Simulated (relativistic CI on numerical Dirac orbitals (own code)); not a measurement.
**Calculated levels, Sg LXXVIII**

Calculated at this level of theory: Dirac-Coulomb-Breit CI, separate exchange-only KLI orbitals for each configuration, model QED, unscaled Slater integrals (own radial code, finite nucleus).

Configurations in the expansion (outside the closed core [Ar]): 3d10 4s, 3d10 4p, 3d10 4d, 3d10 4f, 3d10 5s, 3d10 5p, 3d10 5d, 3d10 5f, 3d10 5g, 3d9 4s2, 3d9 4p2, 3d8 4s 4p2, 3d10 6s, 3d9 4p 4d, 3d10 6p, 3d9 4s 4p, 3d8 4s 4d2, 3d9 4p 4f, 3d10 6d, 3d10 6f, 3d9 4d2, 3d8 4s 4f2, 3d9 4d 4f, 3d9 4s 4d, 3d10 7s, 3d9 4f2, 3d9 4s 4f, 3d10 8s, 3d8 4s2 4p, 3d9 4s 5s, 3d8 4s2 4d, 3d8 4s2 4f, 3d9 4s 5p, 3d8 4s 4p 4d, 3d9 4s 5d, 3d9 4s 5f. Levels of other configurations are missing.

```
No.  Configuration  Term     J  E (10³ cm⁻¹)    %  Next component (%)  Lifetime (s)            jj configuration (%)
 41        3d10 6d    2D   5/2       36396.2  100                          1.89e-14                     6d5/2 (100)
 42        3d10 6f   2F°   5/2       36929.2  100                          1.20e-14                     6f5/2 (100)
 43        3d10 6f   2F°   7/2       37041.3  100                          1.21e-14                     6f7/2 (100)
 44        3d9 4p2    4D   7/2       37562.7   49               35 4F      7.24e-14        3d5/2^5 4p1/2 4p3/2 (99)
 45        3d9 4p2    2G   9/2       37580.3   63               32 4F      1.26e-13        3d5/2^5 4p1/2 4p3/2 (95)
 46        3d9 4p2    2P   3/2       37597.1   45               21 4P      7.34e-14        3d5/2^5 4p1/2 4p3/2 (98)
 47        3d9 4p2    2F   5/2       37605.3   40               33 2D      8.80e-14        3d5/2^5 4p1/2 4p3/2 (97)
 48        3d9 4p2    2P   1/2       37617.6   48               39 2S      1.45e-14        3d5/2^5 4p1/2 4p3/2 (94)
 49        3d9 4p2    2D   3/2       37620.6   55               26 2P      1.32e-14        3d5/2^5 4p1/2 4p3/2 (97)
 50        3d9 4p2    4P   5/2       37634.7   46               30 2D      8.67e-14        3d5/2^5 4p1/2 4p3/2 (98)
 51        3d9 4p2    2F   7/2       37646.8   68               18 4F      1.12e-13        3d5/2^5 4p1/2 4p3/2 (95)
 52      3d9 4s 4d    4P   3/2       38093.0   45               31 4S      5.58e-14           3d5/2^5 4s 4d3/2 (99)
 53      3d9 4s 4d    2G   7/2       38139.0   48               33 4G      5.84e-14          3d5/2^5 4s 4d3/2 (100)
 54      3d9 4s 4d    4D   5/2       38161.7   39               25 4F      5.61e-14           3d5/2^5 4s 4d3/2 (99)
 55      3d9 4s 4d    2G   9/2       38192.6   44               41 4G      4.34e-14           3d5/2^5 4s 4d3/2 (95)
 56      3d9 4s 4d    2P   1/2       38195.5   34               29 2S      3.68e-14           3d5/2^5 4s 4d3/2 (94)
 57      3d9 4s 4d    2D   3/2       38235.7   39               24 2P      4.14e-14           3d5/2^5 4s 4d3/2 (95)
 58      3d9 4s 4d    4F   7/2       38247.4   30               29 2F      4.33e-14           3d5/2^5 4s 4d3/2 (95)
 59      3d9 4s 4d    2F   5/2       38256.4   43               22 2D      4.44e-14           3d5/2^5 4s 4d3/2 (95)
 60      3d9 4s 4p   4P°   1/2       38881.6   83              12 4D°      4.03e-13  3d3/2^3 3d5/2^6 4s 4p3/2 (100)
 61      3d9 4s 4p   4D°   3/2       38927.5   41              40 4P°      1.59e-13  3d3/2^3 3d5/2^6 4s 4p3/2 (100)
 62      3d9 4s 4p   2F°   7/2       38928.5   54              39 4F°      1.23e-11  3d3/2^3 3d5/2^6 4s 4p3/2 (100)
 63      3d9 4s 4p   4D°   5/2       38954.0   40              25 4F°      4.56e-12  3d3/2^3 3d5/2^6 4s 4p3/2 (100)
 64      3d9 4s 4p   2P°   1/2       39133.8   72              27 4D°      3.88e-14  3d3/2^3 3d5/2^6 4s 4p3/2 (100)
 65      3d9 4s 4p   2F°   5/2       39149.7   67              17 2D°      5.25e-14  3d3/2^3 3d5/2^6 4s 4p3/2 (100)
 66      3d9 4s 4p   2D°   3/2       39176.4   63              14 2P°      4.84e-14  3d3/2^3 3d5/2^6 4s 4p3/2 (100)
 67      3d9 4s 4d    4G  11/2       39180.9  100                          6.41e-13          3d5/2^5 4s 4d5/2 (100)
 68      3d9 4s 4d    2P   3/2       39206.4   54               23 4S      4.97e-13           3d5/2^5 4s 4d5/2 (99)
 69      3d9 4s 4d    2P   1/2       39243.8   54               29 2S      3.54e-13           3d5/2^5 4s 4d5/2 (99)
 70      3d9 4s 4d    4D   7/2       39257.0   57               38 2F      6.07e-13          3d5/2^5 4s 4d5/2 (100)
 71      3d9 4s 4d    4F   9/2       39264.7   67               29 2G      6.03e-13          3d5/2^5 4s 4d5/2 (100)
 72      3d9 4s 4d    2D   5/2       39277.1   47               34 4P      5.01e-13          3d5/2^5 4s 4d5/2 (100)
 73      3d9 4s 4d    2G   9/2       39323.8   68               18 4G      4.64e-13           3d5/2^5 4s 4d5/2 (98)
 74      3d9 4s 4d    2D   3/2       39365.1   43               43 2P      3.72e-13           3d5/2^5 4s 4d5/2 (99)
 75      3d9 4s 4d    2D   5/2       39368.2   53               27 2F      4.21e-13           3d5/2^5 4s 4d5/2 (98)
 76      3d9 4s 4d    2F   7/2       39391.2   63               17 2G      4.48e-13           3d5/2^5 4s 4d5/2 (98)
 77      3d9 4p 4d   4P°   1/2       39516.5   57              20 4D°      4.47e-12       3d5/2^5 4p1/2 4d3/2 (100)
 78      3d9 4p 4d   4D°   3/2       39552.3   36              19 4P°      1.83e-12       3d5/2^5 4p1/2 4d3/2 (100)
 79      3d9 4p 4d   2H°   9/2       39560.7   40              27 4H°      5.97e-12       3d5/2^5 4p1/2 4d3/2 (100)
 80      3d9 4p 4d   4F°   5/2       39595.6   32              19 2D°      3.98e-12       3d5/2^5 4p1/2 4d3/2 (100)
 81      3d9 4p 4d   4G°   7/2       39603.3   28              25 2G°      2.20e-12       3d5/2^5 4p1/2 4d3/2 (100)
 82      3d9 4s 4d    4P   1/2       39683.0   40               36 2S      2.63e-13           3d5/2^5 4s 4d5/2 (92)
 83      3d9 4p 4d   2P°   3/2       39804.6   32              23 4P°      4.47e-14       3d5/2^5 4p1/2 4d3/2 (100)
 84      3d9 4p 4d   2F°   7/2       39815.0   37              24 2G°      4.46e-14       3d5/2^5 4p1/2 4d3/2 (100)
 85      3d9 4p 4d   2D°   5/2       39854.6   32              19 2F°      4.34e-14       3d5/2^5 4p1/2 4d3/2 (100)
```

Energies count from the lowest computed level; ° marks odd parity; lifetimes are radiative, by E1, M1, E2, M2 decay to levels of this space only. Filled j subshells are mostly left out of the jj labels.

The mean weight of the leading LS term, summed over parents, in these 45 levels is 53 %, and that of the leading jj configuration (from the same eigenvectors) 98 %, so jj coupling describes them better and the LS labels are nominal.

At this charge energies of transitions that change n are usually good to better than 1 %, and those within a shell (Δn = 0) to a few per cent.

LS names give the leading component of a level, which can be under half, so a name can repeat, a term be missing and a line seem to break the LS rules.

Run time: the calculation behind this took 4.8 s of wall time on one thread (processor not recorded).
